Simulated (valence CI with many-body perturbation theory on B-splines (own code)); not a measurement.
# Hs94+: calculated level list

Calculated by valence CI with perturbative core correlation (CI+MBPT): four valence electrons over a frozen Dirac-Fock core [Ne], a basis of 11 s, 11 p, 10 d, 8 f, 5 g, 2 h functions for each j, with the one-electron correlation potential Σ1 (screened to all orders), the two-electron term Σ2, the three-electron term Σ3, Breit, model QED; selected single and double excitations, second order for the rest, scaled by the run's own slope (own B-spline code, finite nucleus).

The last digits are not significant, and no measured levels were compared; by estimate large intervals hold to a few tenths of a per cent, small ones and those within an open d or f shell to about a per cent. Among the levels kept, up to 690 cm⁻¹ of a level comes from second order outside the variational space, and about a tenth of that is noise between levels of different J, which matters for small intervals.

Levels 91 to 135 of 179, with energies above the lowest level, (3s^2 3p1/2^2) J=0. "Leading %" is the weight of the configuration and term that name the level; weights of strongly mixed levels are sums over their largest components and can fall short. In the jj column 3d3/2^4 stands for four electrons in 3d with j = 3/2.

| No. | Configuration | Term | J | E (Ry) | Leading % | g | Leading jj | Second component |
| --- | --- | --- | --- | --- | --- | --- | --- | --- |
| 91 | 3s.3p.3d2 | 3D° | 1 | 471.22 | 48 | 0.988 | 3s 3p1/2 3d3/2 3d5/2 (97 %) | 14 % 3s.3p.3d2 3P° |
| 92 | 3p3.3d | 1P° | 1 | 471.57 | 19 | 1.126 | 3p1/2^2 3p3/2 3d5/2 (66 %) | 19 % 3p3.3d 3P° |
| 93 | 3s.3p.3d2 | 3P° | 0 | 471.63 | 49 |  | 3s 3p1/2 3d3/2 3d5/2 (99 %) | 27 % 3s.3p.3d2 5D° |
| 94 | 3s.3p.3d2 | 3P° | 2 | 473.13 | 23 | 1.302 | 3s 3p1/2 3d3/2 3d5/2 (100 %) | 16 % 3s.3p.3d2 5D° |
| 95 | 3s.3p.3d2 | 5D° | 3 | 473.17 | 12 | 1.168 | 3s 3p1/2 3d3/2 3d5/2 (81 %) | 10 % 3s.3p.3d2 3G° |
| 96 | 3s.3p.3d2 | 3F° | 4 | 473.98 | 31 | 1.196 | 3s 3p1/2 3d3/2 3d5/2 (82 %) | 13 % 3s.3p.3d2 5D° |
| 97 | 3s.3p.3d2 | 3F° | 2 | 475.37 | 12 | 1.159 | 3s 3p1/2 3d3/2 3d5/2 (83 %) | 10 % 3s.3p.3d2 3P° |
| 98 | 3s.3p.3d2 | 3G° | 3 | 475.42 | 21 | 1.040 | 3s 3p1/2 3d3/2 3d5/2 (80 %) | 15 % 3s.3p.3d2 1F° |
| 99 | 3s.3p.3d2 | 1P° | 1 | 476.90 | 13 | 1.098 | 3s 3p1/2 3d3/2 3d5/2 (70 %) | 10 % 3s.3p.3d2 3P° |
| 100 | 3s2.3d2 | 3F | 4 | 482.27 | 77 | 1.166 | 3s^2 3d5/2^2 (99 %) | 22 % 3s2.3d2 1G |
| 101 | 3s2.3d2 | 1D | 2 | 483.55 | 47 | 1.176 | 3s^2 3d5/2^2 (99 %) | 45 % 3s2.3d2 3P |
| 102 | 3s2.3d2 | 1S | 0 | 486.70 | 62 |  | 3s^2 3d5/2^2 (98 %) | 36 % 3s2.3d2 3P |
| 103 | 3p2.3d2 | 3F | 3 | 494.80 | 34 | 1.053 | 3p1/2^2 3d3/2 3d5/2 (99 %) | 19 % 3p2.3d2 5G |
| 104 | 3p2.3d2 | 3P | 2 | 496.12 | 23 | 1.141 | 3p1/2^2 3d3/2 3d5/2 (99 %) | 19 % 3p2.3d2 3F |
| 105 | 3p2.3d2 | 1G | 4 | 496.47 | 27 | 1.025 | 3p1/2^2 3d3/2 3d5/2 (99 %) | 21 % 3p2.3d2 3H |
| 106 | 3p2.3d2 | 3P | 1 | 496.92 | 38 | 1.477 | 3p1/2^2 3d3/2 3d5/2 (99 %) | 29 % 3p2.3d2 5D |
| 107 | 3s.3p.3d2 | 5D° | 4 | 502.30 | 36 | 1.287 | 3s 3p1/2 3d5/2^2 (100 %) | 20 % 3s.3p.3d2 3F° |
| 108 | 3s.3p.3d2 | 3D° | 2 | 504.14 | 25 | 1.339 | 3s 3p1/2 3d5/2^2 (100 %) | 18 % 3s.3p.3d2 3P° |
| 109 | 3s.3p.3d2 | 3G° | 5 | 504.34 | 42 | 1.189 | 3s 3p1/2 3d5/2^2 (100 %) | 21 % 3s.3p.3d2 5G° |
| 110 | 3s.3p.3d2 | 3D° | 3 | 506.07 | 31 | 1.204 | 3s 3p1/2 3d5/2^2 (100 %) | 22 % 3s.3p.3d2 3F° |
| 111 | 3s.3p.3d2 | 3G° | 4 | 506.41 | 29 | 1.048 | 3s 3p1/2 3d5/2^2 (99 %) | 19 % 3s.3p.3d2 1G° |
| 112 | 3s.3p.3d2 | 3D° | 3 | 506.61 | 37 | 1.138 | 3s 3p1/2 3d5/2^2 (98 %) | 16 % 3s.3p.3d2 3F° |
| 113 | 3s.3p.3d2 | 3F° | 2 | 507.23 | 27 | 1.031 | 3s 3p1/2 3d5/2^2 (99 %) | 24 % 3s.3p.3d2 1D° |
| 114 | 3s.3p.3d2 | 3D° | 1 | 507.35 | 30 | 1.143 | 3s 3p1/2 3d5/2^2 (99 %) | 15 % 3s.3p.3d2 3P° |
| 115 | 3s.3p.3d2 | 3P° | 0 | 507.60 | 75 |  | 3s 3p1/2 3d5/2^2 (100 %) | 20 % 3s.3p.3d2 5D° |
| 116 | 3s.3p.3d2 | 3P° | 1 | 509.74 | 47 | 1.274 | 3s 3p1/2 3d5/2^2 (99 %) | 20 % 3s.3p.3d2 1P° |
| 117 | 3p2.3d2 | 3F | 4 | 531.13 | 35 | 1.166 | 3p1/2^2 3d5/2^2 (99 %) | 13 % 3p2.3d2 5D |
| 118 | 3p2.3d2 | 3P | 2 | 532.43 | 23 | 1.176 | 3p1/2^2 3d5/2^2 (99 %) | 16 % 3p2.3d2 1D |
| 119 | 3p2.3d2 | 3P | 0 | 535.54 | 62 |  | 3p1/2^2 3d5/2^2 (99 %) | 20 % 3p2.3d2 1S |
| 120 | 3s.3p3 | 3P° | 2 | 561.97 | 50 | 1.455 | 3s 3p3/2^3 (100 %) | 21 % 3s.3p3 5S° |
| 121 | 3s.3p3 | 1P° | 1 | 566.25 | 34 | 1.148 | 3s 3p3/2^3 (99 %) | 26 % 3s.3p3 3D° |
| 122 | 3p4 | 1D | 2 | 585.51 | 19 | 1.288 | 3s 3p3/2^2 3d3/2 (71 %) | 17 % 3s.3p2.3d 5P |
| 123 | 3s.3p2.3d | 5P | 1 | 586.54 | 34 | 1.792 | 3s 3p3/2^2 3d3/2 (74 %) | 26 % 3p4 3P |
| 124 | 3s.3p2.3d | 3F | 3 | 587.50 | 25 | 1.243 | 3s 3p3/2^2 3d3/2 (99 %) | 24 % 3s.3p2.3d 5D |
| 125 | 3p4 | 3P | 1 | 588.03 | 51 | 1.368 | 3p1/2 3p3/2^3 (51 %) | 9 % 3s.3p2.3d 3D |
| 126 | 3s.3p2.3d | 3F | 4 | 588.03 | 43 | 1.186 | 3s 3p3/2^2 3d3/2 (100 %) | 22 % 3s.3p2.3d 5F |
| 127 | 3p4 | 1D | 2 | 588.57 | 26 | 1.151 | 3s 3p3/2^2 3d3/2 (60 %) | 15 % 3s.3p2.3d 5D |
| 128 | 3s.3p2.3d | 3D | 1 | 591.41 | 61 | 0.599 | 3s 3p3/2^2 3d3/2 (95 %) | 14 % 3s.3p2.3d 5F |
| 129 | 3s2.3p.4s | 3P° | 0 | 591.58 | 100 |  | 3s^2 3p1/2 4s (100 %) |  |
| 130 | 3s2.3p.4s | 3P° | 1 | 591.83 | 67 | 1.298 | 3s^2 3p1/2 4s (100 %) | 33 % 3s2.3p.4s 1P° |
| 131 | 3s.3p2.3d | 3F | 3 | 592.90 | 32 | 0.980 | 3s 3p3/2^2 3d3/2 (99 %) | 29 % 3s.3p2.3d 1F |
| 132 | 3s.3p2.3d | 3D | 2 | 592.95 | 47 | 1.079 | 3s 3p3/2^2 3d3/2 (97 %) | 26 % 3s.3p2.3d 1D |
| 133 | 3s.3p2.3d | 3P | 0 | 593.22 | 79 |  | 3s 3p3/2^2 3d3/2 (99 %) | 10 % 3s.3p2.3d 5D |
| 134 | 3s.3p2.3d | 3D | 1 | 594.49 | 35 | 1.060 | 3s 3p3/2^2 3d3/2 (81 %) | 18 % 3p4 3P |
| 135 | 3s.3p2.3d | 3F | 2 | 595.14 | 24 | 1.041 | 3s 3p3/2^2 3d3/2 (70 %) | 20 % 3p4 1D |

Cost: the run behind this needed 2.4 min on one thread of Arm Neoverse V1. The host was shared, so the time is rough.
